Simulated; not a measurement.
Species: Re III. Configuration: [Xe] 4f14 5d5.

Calculated with a radial shooting solver on a logarithmic mesh with Libxc functionals: Dirac Kohn-Sham, PBE, spin-unpolarised, spherical densities, point nucleus; open shells are shared between the two j in proportion to 2j + 1.

Energy parts (eV):
| part | energy |
|---|---|
| total | -454888.33 |
| kinetic | 514553.08 |
| electron-nucleus | -1136957.88 |
| Hartree | 176564.32 |
| exchange-correlation | -9047.85 |

Orbitals (lengths in bohr, moments of r in powers of bohr):
| orbital | occ. | eigenvalue (eV) | <1/r> | <r> | small-component weight |
|---|---|---|---|---|---|
| 1s1/2 | 2 | -71579.99 | 88.81 | 0.01803 | 8.03e-02 |
| 2s1/2 | 2 | -12415.25 | 21.65 | 0.07557 | 1.82e-02 |
| 2p1/2 | 2 | -11878.73 | 21.60 | 0.06246 | 1.83e-02 |
| 2p3/2 | 4 | -10438.86 | 18.04 | 0.07054 | 1.65e-02 |
| 3s1/2 | 2 | -2886.892 | 7.946 | 0.1969 | 6.02e-03 |
| 3p1/2 | 2 | -2647.770 | 7.858 | 0.1870 | 5.96e-03 |
| 3p3/2 | 4 | -2335.076 | 6.936 | 0.2019 | 5.43e-03 |
| 3d3/2 | 4 | -1934.194 | 6.830 | 0.1765 | 5.32e-03 |
| 3d5/2 | 6 | -1866.332 | 6.614 | 0.1811 | 5.17e-03 |
| 4s1/2 | 2 | -615.5847 | 3.343 | 0.4404 | 1.99e-03 |
| 4p1/2 | 2 | -515.8728 | 3.232 | 0.4450 | 1.90e-03 |
| 4p3/2 | 4 | -442.9269 | 2.911 | 0.4784 | 1.70e-03 |
| 4d3/2 | 4 | -279.4173 | 2.699 | 0.4934 | 1.50e-03 |
| 4d5/2 | 6 | -265.9410 | 2.622 | 0.5048 | 1.45e-03 |
| 4f5/2 | 6 | -60.1889 | 2.180 | 0.5761 | 1.05e-03 |
| 4f7/2 | 8 | -57.6771 | 2.148 | 0.5849 | 1.03e-03 |
| 5s1/2 | 2 | -101.6529 | 1.305 | 1.037 | 4.56e-04 |
| 5p1/2 | 2 | -71.5602 | 1.176 | 1.137 | 3.78e-04 |
| 5p3/2 | 4 | -60.5896 | 1.062 | 1.238 | 3.22e-04 |
| 5d3/2 | 2 | -22.0020 | 0.7433 | 1.750 | 1.61e-04 |
| 5d5/2 | 3 | -21.0188 | 0.7180 | 1.807 | 1.51e-04 |

The highest occupied level is 5d5/2 at -21.019 eV. For comparison, the ionisation energy in NIST's Atomic Spectra Database is 27 eV (theoretical). In exact Kohn-Sham theory the highest level is minus the ionisation energy, but local and semilocal functionals leave it too shallow, through self-interaction and a potential that decays too fast; potentials with the right tail come closer. The density falls to 0.001 e/bohr^3 at r = 3.72 bohr. Summed over all electrons, <r^2> = 42.47 bohr^2, which gives a Langevin (diamagnetic) susceptibility term of -33.6 x 10^-6 cm^3/mol.

Beside tabulated values, note that spin-unpolarised runs miss the spin-polarisation part of the exchange energy of open shells.

The calculation behind this took 0.15 s on one thread (processor not recorded).
